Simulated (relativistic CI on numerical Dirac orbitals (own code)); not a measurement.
## Calculated levels, Cn45+

Calculated at this level of theory: Dirac-Coulomb-Breit CI, KLI orbitals optimised for each configuration, a model potential for QED, unscaled Slater integrals (own radial code, finite nucleus).

Configurations in the expansion (outside the closed core [Kr] 4d10): 4f¹⁴5s²5p⁵, 4f¹⁴5s²5p⁴5d, 4f¹⁴5s5p⁶, 4f¹⁴5s²5p⁴5f, 4f¹⁴5s5p⁵5d, 4f¹⁴5s²5p⁴5g, 4f¹⁴5s5p⁵5f, 4f¹⁴5s²5p³5d5f, 4f¹⁴5s5p⁵5g, 4f¹⁴5s²5p⁴6s, 4f¹³5s²5p⁶, 4f¹⁴5s5p⁴5d², 4f¹⁴5p⁶5d. Double excitations out of closed p, d and f shells are left out; levels of such configurations are missing from the list, as are those of other unlisted configurations, and high levels can miss mixing partners.

The lowest level is 4f¹⁴5s²5p⁵ ²P°3/2, with 100 % of that term; Hund's rules for 4f¹⁴5s²5p⁵ give ²P° with J = 3/2, in agreement.

```
No.   Configuration  Term     J   E (eV)    %  Next component (%)  Landé g  Lifetime (s)
  1      4f¹⁴5s²5p⁵   ²P°   3/2    0.000  100                        1.329              
  2    4f¹⁴5s²5p⁴5d    ⁴D   3/2  161.970   33               33 ²D    1.187      1.16e-10
  3    4f¹⁴5s²5p⁴5d    ⁴D   5/2  165.024   36               25 ²F    1.172      5.81e-11
  4    4f¹⁴5s²5p⁴5d    ⁴P   1/2  165.329   51               27 ²P    1.727      1.07e-11
  5    4f¹⁴5s²5p⁴5d    ²F   7/2  166.473   37               29 ²G    1.107      5.91e-03
  6    4f¹⁴5s²5p⁴5d    ²D   3/2  174.697   67               18 ⁴F    0.830      1.00e-10
  7    4f¹⁴5s²5p⁴5d    ²F   7/2  205.753   49               41 ⁴D    1.249      2.32e-06
  8    4f¹⁴5s²5p⁴5d    ⁴F   9/2  206.726   67               32 ²G    1.257      2.65e-06
  9    4f¹⁴5s²5p⁴5d    ²P   1/2  210.900   59               22 ²S    1.173      2.35e-12
 10    4f¹⁴5s²5p⁴5d    ²D   5/2  218.533   55               21 ⁴P    1.210      1.49e-10
 11    4f¹⁴5s²5p⁴5d    ²P   3/2  224.402   43               33 ²D    1.210      6.49e-13
 12    4f¹⁴5s²5p⁴5d    ²D   5/2  228.229   61               16 ⁴D    1.189      4.56e-13
 13      4f¹⁴5s²5p⁵   ²P°   1/2  262.304  100                        0.657      3.76e-09
 14       4f¹⁴5s5p⁶    ²S   1/2  379.333   91   4 4f¹⁴5s²5p⁴5d ⁴P    1.997      2.36e-13
 15    4f¹⁴5s²5p⁴5d    ⁴D   1/2  420.119   81               15 ²P    0.177      9.34e-12
 16    4f¹⁴5s²5p⁴5f   ²F°   5/2  421.869   41              39 ⁴F°    1.001      6.94e-13
 17    4f¹⁴5s²5p⁴5f   ²D°   3/2  423.356   39              36 ⁴D°    0.865      6.88e-13
 18    4f¹⁴5s²5p⁴5d    ⁴F   3/2  424.592   34               32 ⁴D    0.927      4.57e-11
 19    4f¹⁴5s²5p⁴5f   ⁴F°   7/2  424.858   40              24 ²G°    1.106      6.43e-13
 20    4f¹⁴5s²5p⁴5f   ⁴D°   1/2  426.031   67              33 ²P°    0.217      6.84e-13
 21    4f¹⁴5s²5p⁴5f   ²G°   9/2  426.628   36              30 ⁴G°    1.076      5.68e-13
 22    4f¹⁴5s²5p⁴5d    ⁴F   5/2  427.440   50               37 ²F    0.984      5.31e-12
 23    4f¹⁴5s²5p⁴5d    ²G   7/2  428.450   59               25 ²F    1.005      7.03e-09
 24    4f¹⁴5s²5p⁴5f   ²F°   5/2  434.356   59              17 ⁴D°    0.928      6.27e-13
 25    4f¹⁴5s²5p⁴5f   ²G°   9/2  435.340   50              39 ⁴F°    1.190      8.18e-13
 26    4f¹⁴5s²5p⁴5f   ⁴G°  11/2  436.394   67              33 ²H°    1.209      7.65e-13
 27    4f¹⁴5s²5p⁴5f   ²D°   3/2  440.110   47              31 ²P°    1.038      9.25e-13
 28    4f¹⁴5s²5p⁴5d    ²D   5/2  441.641   44               29 ²F    1.130      1.12e-13
 29    4f¹⁴5s²5p⁴5d    ²S   1/2  441.945   32               31 ²P    1.774      8.11e-14
 30    4f¹⁴5s²5p⁴5d    ²P   3/2  442.264   39               29 ²D    1.220      1.16e-13
 31    4f¹⁴5s²5p⁴5f   ²F°   7/2  443.984   58              20 ²G°    1.120      8.82e-13
 32    4f¹⁴5s²5p⁴5f   ²D°   5/2  445.816   47              33 ²F°    1.065      8.73e-13
 33    4f¹⁴5s²5p⁴5f   ²F°   7/2  447.925   64              14 ⁴D°    1.144      8.21e-13
 34    4f¹⁴5s²5p⁴5d    ⁴D   7/2  465.780   46               38 ⁴F    1.306      5.03e-09
 35    4f¹⁴5s²5p⁴5d    ²P   3/2  469.003   50               20 ⁴P    1.300      4.47e-11
 36    4f¹⁴5s²5p⁴5d    ²F   5/2  470.675   46               17 ⁴P    1.124      3.59e-09
 37    4f¹⁴5s²5p⁴5d    ²G   9/2  470.867   67               32 ⁴F    1.178      6.46e-09
 38    4f¹⁴5s²5p⁴5d    ²D   5/2  473.283   50               32 ⁴P    1.275      2.16e-10
 39    4f¹⁴5s²5p⁴5d    ²F   7/2  476.603   73               15 ⁴F    1.149      6.28e-09
 40    4f¹⁴5s²5p⁴5d    ²D   3/2  492.078   65               16 ²P    0.886      3.96e-13
 41    4f¹⁴5s²5p⁴5d    ²P   1/2  495.664   64               31 ²S    1.124      3.11e-13
 42    4f¹⁴5s²5p⁴6s    ⁴P   5/2  527.589   68               32 ²D    1.467      6.91e-13
 43    4f¹⁴5s²5p⁴6s    ²P   3/2  530.572   56               33 ²D    1.200      1.12e-13
 44    4f¹⁴5s²5p⁴6s    ²S   1/2  537.241   65               23 ⁴P    2.001      2.11e-13
 45     4f¹⁴5s5p⁵5d   ⁴P°   1/2  540.650   89               8 ⁴D°    2.394      2.96e-13
 46     4f¹⁴5s5p⁵5d   ⁴P°   3/2  545.707   53              36 ⁴D°    1.440      2.77e-13
 47     4f¹⁴5s5p⁵5d   ⁴D°   5/2  549.036   43              26 ⁴F°    1.232      2.45e-13
 48     4f¹⁴5s5p⁵5d   ⁴F°   7/2  549.677   46              44 ²F°    1.206      2.62e-13
 49     4f¹⁴5s5p⁵5d   ²P°   1/2  560.859   70              29 ⁴D°    0.471      1.11e-13
 50     4f¹⁴5s5p⁵5d   ²F°   5/2  562.024   62              14 ⁴F°    0.976      1.13e-13
 51     4f¹⁴5s5p⁵5d   ²D°   3/2  562.369   53              18 ⁴F°    0.897      1.12e-13
 52  4f¹⁴5s²5p³5d5f    ⁴I   9/2  581.777   29               28 ²H    0.901              
 53  4f¹⁴5s²5p³5d5f    ⁴H   7/2  583.567   33               24 ²G    0.866              
 54     4f¹⁴5s5p⁵5d   ⁴F°   9/2  585.326   99  1 4f¹⁴5s²5p⁴5f ²G°    1.327      2.73e-13
 55  4f¹⁴5s²5p³5d5f    ⁴G   5/2  586.957   51               21 ⁶H    0.609              
 56  4f¹⁴5s²5p³5d5f    ²I  11/2  587.953   23               19 ⁴I    0.999              
 57  4f¹⁴5s²5p³5d5f    ⁴F   3/2  588.713   26               25 ²D    0.918              
 58  4f¹⁴5s²5p³5d5f    ⁴D   1/2  588.809   44               32 ²P    0.327              
 59  4f¹⁴5s²5p³5d5f    ²F   5/2  589.282   23               20 ⁴F    1.011              
 60  4f¹⁴5s²5p³5d5f    ²G   7/2  591.077   22               20 ²F    1.035              
 61     4f¹⁴5s5p⁵5d   ²D°   5/2  591.211   49              37 ⁴P°    1.335      2.57e-13
 62     4f¹⁴5s5p⁵5d   ⁴D°   7/2  593.420   60              34 ²F°    1.314      2.79e-13
 63  4f¹⁴5s²5p³5d5f    ⁴G   7/2  596.438   25               22 ²G    0.956              
 64  4f¹⁴5s²5p³5d5f    ⁴G   5/2  596.441   29               23 ²F    0.884              
 65  4f¹⁴5s²5p³5d5f    ⁴F   3/2  597.678   39               22 ²D    0.663              
 66     4f¹⁴5s5p⁵5d   ²D°   3/2  598.469   52              37 ²P°    1.053      1.95e-13
 67  4f¹⁴5s²5p³5d5f    ²H   9/2  598.946   19               17 ⁴G    1.057              
 68  4f¹⁴5s²5p³5d5f    ²D   3/2  600.966   22               21 ⁴F    1.024              
 69  4f¹⁴5s²5p³5d5f    ²H  11/2  601.571   27               23 ⁴G    1.143              
 70  4f¹⁴5s²5p³5d5f    ²D   5/2  602.317   19               16 ⁴P    1.222
```

Energies count from the lowest computed level; ° marks odd parity; lifetimes are radiative, by E1, M1, E2, M2, E3 decay to levels of this space only; some are left blank where a channel outside the calculation adds to the decay or the decay crosses a small, uncertain gap.

The mean weight of the leading LS term, summed over parents, in these 70 levels is 51 %, and that of the leading jj configuration (from the same eigenvectors) 97 %, so jj coupling describes them better and the LS labels are nominal.

At this charge energies of transitions that change n are usually good to better than 1 %, and those within a shell (Δn = 0) to a few per cent.

LS names give the leading component of a level, which can be under half, so a name can repeat, a term be missing and a line seem to break the LS rules.

Timing: the run behind this took 0.94 s of wall time on one thread of Arm Neoverse V2. The host was shared with other jobs.
